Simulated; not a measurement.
Family: H-ended C [110] rods of face-fused adamantane cages. All species are isolated molecules in the gas phase. Each species was relaxed from one start; no search for lower structures was made at this level. Strings in code marks are SMILES.

The HOMO–LUMO gap from two functionals at the same geometries (PBE-D3(BJ)/def2-SVP), both: PBE-D3(BJ)/def2-SVP and PBE0-D3(BJ)/def2-SVP.

```csv
species,PBE0-D3(BJ)/def2-SVP (eV)
C10H16 rod of 1 cage `C1C2CC3CC1CC(C2)C3`,9.07
C18H24 rod of 3 cages `C1C2C3CC4CC2C2C5CC6CC(C15)C3C2(C4)C6`,8.44
C22H28 rod of 4 cages `C1C2CC3C4CC56CC7CC8C9CC(C2)(C(C14)C85)C3C6C9C7`,8.31
C30H36 rod of 6 cages `C1C2CC3C4CC56CC78CC9CC%10C%11CC%12%13CC(C2)(C(C14)C5C%12C%107)C3C6C%13C8C%11C9`,8.12
C38H44 rod of 8 cages,8.00
C46H52 rod of 10 cages,7.91
```

**Question.** What does PBE-D3(BJ)/def2-SVP give for each?

**Answer.** 
- C10H16 rod of 1 cage `C1C2CC3CC1CC(C2)C3`: 6.91
- C18H24 rod of 3 cages `C1C2C3CC4CC2C2C5CC6CC(C15)C3C2(C4)C6`: 6.35
- C22H28 rod of 4 cages `C1C2CC3C4CC56CC7CC8C9CC(C2)(C(C14)C85)C3C6C9C7`: 6.24
- C30H36 rod of 6 cages `C1C2CC3C4CC56CC78CC9CC%10C%11CC%12%13CC(C2)(C(C14)C5C%12C%107)C3C6C%13C8C%11C9`: 6.08
- C38H44 rod of 8 cages: 5.97
- C46H52 rod of 10 cages: 5.88
Over these rows, drawn at random from the members with no instability flagged (it was tested for open shells, ions and some series alone), PBE minus PBE0-D3(BJ): mean -2.07 eV, from -2.15 eV to -2.02 eV.
